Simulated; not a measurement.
Results of a calculation; reference values are marked as such.
All-electron atom: the einsteinium ion Es72+ in [Ar] 3d9 (the NIST ground configuration). Code: a radial shooting solver on a logarithmic mesh with Libxc functionals. Model: scalar-relativistic Kohn-Sham, BLYP, spin-polarised, spherical densities, finite nucleus; open shells are filled with parallel spins first (spin-orbit coupling, left out, can overturn this in heavy ions); Fermi nuclear charge, rms radius 5.85 fm (estimated from 0.836 A^(1/3) + 0.57 fm).

Normalised radial functions P(r) = r R(r), r in bohr:

r	2p down
0.0005739	0.0219
0.0007237	0.0315
0.0009127	0.0454
0.001151	0.0653
0.001452	0.0938
0.001831	0.1347
0.002327	0.1954
0.002935	0.2790
0.003701	0.3964
0.004668	0.5595
0.005886	0.7826
0.007483	1.0929
0.009437	1.4842
0.0119	1.9718
0.01501	2.5463
0.01893	3.1701
0.02387	3.7668
0.03035	4.2294
0.03827	4.3818
0.04826	4.1284
0.06086	3.4531
0.07676	2.4884
0.0968	1.4888
0.1231	0.6846
0.1552	0.2399
0.1957	0.0582
0.2468	0.0089
0.3113	0.0008
0.3925	0.0000
0.499	0.0000
0.6293	0.0000
0.7936	0.0000

2p down: eigenvalue -26660 eV, 0 radial nodes, <r> = 0.0485 bohr, 90 % of the charge inside 0.0795 bohr.

Run time: the calculation behind this took 0.18 s of wall time on one thread (processor not recorded).
